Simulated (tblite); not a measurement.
Compound: C4H5N2O2 (doublet state).
SMILES with atom numbers: `[CH3:1][O:2][CH2:3][c:4]1[n:5][c:6][n:7][o:8]1` (hydrogens: H9, H10, H11 on C1; H12, H13 on C3)
Bond orders are those of one Lewis drawing.

Computed with GFN2-xTB (tblite), gas phase: L-BFGS steps from a force-field or distance-geometry start until the largest atomic force falls under 0.01 eV/Å.

Step 4: E = -678.4252 eV
```
atom  x, y, z in Å  |  force x, y, z in eV/Å
C1      1.6856    0.5051    0.6316    0.036  -0.002  -0.026
O2      1.2614   -0.8322    0.4610   -0.065   0.030   0.024
C3      0.3000   -1.0150   -0.5439   -0.019   0.004  -0.009
C4     -0.9367   -0.2131   -0.3105   -0.053  -0.016  -0.049
N5     -1.1451    1.0088   -0.7212   -0.105  -0.013   0.015
C6     -2.3814    1.2384   -0.2710   -0.063   0.113   0.013
N7     -2.9452    0.2800    0.3747    0.072  -0.041   0.012
O8     -1.9786   -0.7119    0.3621   -0.016  -0.002  -0.041
H9      0.8517    1.1610    0.9013    0.057   0.001   0.011
H10     2.1591    0.8944   -0.2745   -0.018  -0.024  -0.068
H11     2.4128    0.4928    1.4396   -0.006  -0.050   0.019
H12     0.6814   -0.7336   -1.5383    0.102   0.011   0.069
H13     0.0305   -2.0743   -0.5286    0.079  -0.012   0.029
```

Step 5: E = -678.4279 eV
```
atom  x, y, z in Å  |  force x, y, z in eV/Å
C1      1.6879    0.5047    0.6301    0.019   0.019  -0.012
O2      1.2571   -0.8296    0.4610   -0.024  -0.016   0.091
C3      0.2974   -1.0142   -0.5440    0.019  -0.006  -0.020
C4     -0.9395   -0.2113   -0.3135   -0.025  -0.080  -0.060
N5     -1.1478    1.0106   -0.7234   -0.128  -0.018   0.045
C6     -2.3831    1.2395   -0.2685   -0.075   0.091   0.017
N7     -2.9441    0.2774    0.3769    0.006   0.062  -0.005
O8     -1.9820   -0.7111    0.3601    0.072  -0.046  -0.050
H9      0.8550    1.1605    0.9019    0.050   0.032   0.006
H10     2.1580    0.8933   -0.2796   -0.010  -0.037  -0.014
H11     2.4128    0.4899    1.4422   -0.013  -0.045  -0.047
H12     0.6882   -0.7328   -1.5340    0.062   0.012   0.031
H13     0.0357   -2.0764   -0.5268    0.048   0.032   0.017
```

Step 6: E = -678.4297 eV
```
atom  x, y, z in Å  |  force x, y, z in eV/Å
C1      1.6898    0.5047    0.6288   -0.004   0.014   0.000
O2      1.2534   -0.8280    0.4625   -0.009  -0.030   0.115
C3      0.2959   -1.0136   -0.5442    0.054  -0.010  -0.013
C4     -0.9420   -0.2114   -0.3168   -0.019  -0.043  -0.075
N5     -1.1517    1.0118   -0.7245   -0.097  -0.038   0.047
C6     -2.3857    1.2413   -0.2662   -0.032   0.061   0.004
N7     -2.9431    0.2768    0.3784   -0.073   0.073   0.023
O8     -1.9835   -0.7111    0.3578    0.087  -0.063  -0.044
H9      0.8582    1.1607    0.9025    0.038   0.056   0.002
H10     2.1570    0.8918   -0.2836   -0.001  -0.046   0.017
H11     2.4127    0.4870    1.4432   -0.002  -0.036  -0.079
H12     0.6943   -0.7321   -1.5304    0.037   0.014   0.000
H13     0.0402   -2.0775   -0.5253    0.022   0.048   0.003
```

**Question.** Estimate the geometry and energy of step 7. (The exact step hangs on the optimiser's Hessian estimate; all steps are aligned on step 6, rigid shifts and turns removed.)

**Answer.** E = -678.4318 eV, largest force 0.123 eV/Å
```
atom  x, y, z in Å  |  force x, y, z in eV/Å
C1      1.6919    0.5046    0.6272   -0.035  -0.002   0.017
O2      1.2484   -0.8262    0.4666   -0.011  -0.027   0.111
C3      0.2953   -1.0130   -0.5446    0.073   0.005   0.006
C4     -0.9456   -0.2119   -0.3225    0.007  -0.037  -0.063
N5     -1.1580    1.0126   -0.7252   -0.030  -0.005   0.006
C6     -2.3895    1.2445   -0.2630   -0.007  -0.023   0.020
N7     -2.9436    0.2769    0.3810   -0.099   0.065   0.034
O8     -1.9842   -0.7121    0.3540    0.040  -0.047  -0.028
H9      0.8631    1.1622    0.9033    0.021   0.083  -0.003
H10     2.1558    0.8890   -0.2885    0.011  -0.058   0.044
H11     2.4126    0.4827    1.4431    0.027  -0.017  -0.096
H12     0.7029   -0.7308   -1.5259    0.015   0.014  -0.032
H13     0.0464   -2.0781   -0.5233   -0.011   0.049  -0.017
```

The energy changes by -0.0021 eV. The first-order estimate −F·Δx gives -0.0030 eV and the mean of the old and new forces, exact on a quadratic surface, -0.0021 eV. The step makes an angle of 60° with the force vector and moves no atom by more than 0.010 Å.

The cost below is that of the whole relaxation. The run took 0.49 s on one thread of an Arm Neoverse V1, shared host with 32 logical CPUs at a one-minute load of 24.
